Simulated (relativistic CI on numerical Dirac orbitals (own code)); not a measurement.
Radial parameters of Sg89+

Calculated at this level of theory: Dirac-Coulomb-Breit CI, KLI orbitals optimised for each configuration, a model potential for QED, unscaled Slater integrals (own radial code, finite nucleus).

Slater integrals F^k, G^k are unscaled and averaged over j, outside the closed core [Ne]; ζ comes from projecting the Hamiltonian with its Breit term on Σ l·s of the shell.

- 3s2 3p5: ζ(3p) = 1.1619e+07 cm⁻¹; <r>(3p) = 0.1154, <r^2>(3p) = 0.01565 (bohr units).
- 3s2 3p4 3d: F^2(3p,3p) = 816180, ζ(3p) = 1.1619e+07, F^2(3p,3d) = 836740, G^1(3p,3d) = 880790, G^3(3p,3d) = 588010, ζ(3d) = 1.3334e+06 cm⁻¹; <r>(3p) = 0.1155, <r^2>(3p) = 0.01565, <r>(3d) = 0.106, <r^2>(3d) = 0.01297 (bohr units).
- 3s 3p5 3d: G^1(3s,3p) = 1.0681e+06, ζ(3p) = 1.1621e+07, G^2(3s,3d) = 740670, F^2(3p,3d) = 836620, G^1(3p,3d) = 880670, G^3(3p,3d) = 587920, ζ(3d) = 1.3381e+06 cm⁻¹; <r>(3s) = 0.1117, <r^2>(3s) = 0.01443, <r>(3p) = 0.1155, <r^2>(3p) = 0.01566, <r>(3d) = 0.106, <r^2>(3d) = 0.01298 (bohr units).

Averages of the first 10 configurations, taken without configuration mixing, which lowers the lowest level and can move excited configurations by several eV; other configurations of the list can lie among them:

```csv
Configuration,Parity,States,Average energy above the lowest level (eV)
3s2 3p5,odd,6,721.9
3s2 3p4 3d,even,150,2087.8
3s 3p6,even,2,2549.2
3s 3p5 3d,odd,120,3898.7
3s 3p4 3d2,even,1350,5262.1
3p6 3d,even,10,5747.5
3s2 3p4 4s,even,30,6697.6
3s2 3p3 3d 4p,even,1200,8778.4
3s2 3p4 4p,odd,90,7412.8
3s 3p4 3d 4s,even,600,9865.0
```

Timing: the run behind this took 0.9 s (wall time) on one thread of Intel Xeon 6975P-C (Granite Rapids). The host was shared, so the time is rough.
